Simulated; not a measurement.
`CC1SB1F` + `[CH3][Ge]([OH])([OH])[Cl]` → `C[O][Ge]([CH3])([OH])[Cl]` + `FB1CS1`  (substitution at a C–C bond)

Calculated with an electronic-structure code (gas phase, PBE0-D4/def2-TZVP geometries, no zero-point term in ΔE). CCSD(T)/CBS is the MP2 limit (def2-TZVPP, def2-QZVPP) plus CCSD(T) − MP2 in def2-TZVPP, frozen cores. DFT in def2-TZVPP. For Ge outer-core shells are correlated without core-valence functions, which leaves a few kJ/mol of doubt a bond. Scalar relativity is left out up to krypton. One conformer a species, not always the lowest.

```
         level  ΔE (kJ/mol)
          PBE0         61.9
CCSD/CBS(def2)         60.6
```

Problem. What does CCSD(T)/CBS give? (Best estimate.)

Solution. Computed: +61.6 kJ/mol. The listed levels differ from it by 0.3, -1.0 kJ/mol.

Largest T1 diagnostic among the species: 0.014.

In def2-TZVPP, CCSD(T) changes the Hartree–Fock value by +7.9 kJ/mol (the triples alone add +1.0 kJ/mol) and MP2 changes it by +14.5 kJ/mol.

CCSD(T)/CBS has its own doubt, a few kJ/mol and more with outer-core shells, so smaller differences from it don't rank the levels.

Wall times of runs on species here: PBE0-D4/def2-TZVP vibrational analysis (3 runs), 62 s to 3.2 min each. They ran on 2 to 4 threads of Arm Neoverse V1 (where recorded). Some shared hosts; development build.
